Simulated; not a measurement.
An input meant for PtCl₂ (charge 0, triplet).

```yaml
crystal:
  periodic: [true, true, true]
  atoms:
    - {symbol: Pt, position_ang: [-0.192816, -0.639684, 0.110887]}
    - {symbol: Cl, position_ang: [1.917400, -0.176899, 0.245397]}
    - {symbol: Cl, position_ang: [-1.724583, 0.816583, -0.356285]}
basis:
  gaussian: {orbitals: def2-TZVP}
magnetization: {spin_polarized: true, initial_magnetization: 2}
hamiltonian: {xc: {name: PBE0}}
scf: {lower_state_search: off}
```

```sh
$ dft run in.yaml --threads 4 --pin off --events-out ev --progress --plain --max-ram 3916MiB
```

Shortened log:

```
Error: YAML parse error: error: line 2 column 3: crystal: missing field `lattice` (a structure is typed as `lattice` and `atoms`, a molecule's as `atoms` in Å alone, or read from a run's directory, `checkpoint`)
 --> <input>:2:3
1 | crystal:
2 |   periodic: [true, true, true]
3 |   atoms:
4 |     - {symbol: Pt, position_ang: [-0.192816, -0.639684, 0.110887]}
```

(1) What is wrong with this run?

Results:

(1) The species is marked periodic without a cell. The program refused the input.

Timing: the run behind this (3 atoms in its input) lasted 0.05 s of wall time on 4 threads of Arm Neoverse V1. The host was shared with other jobs. The program was a development build.
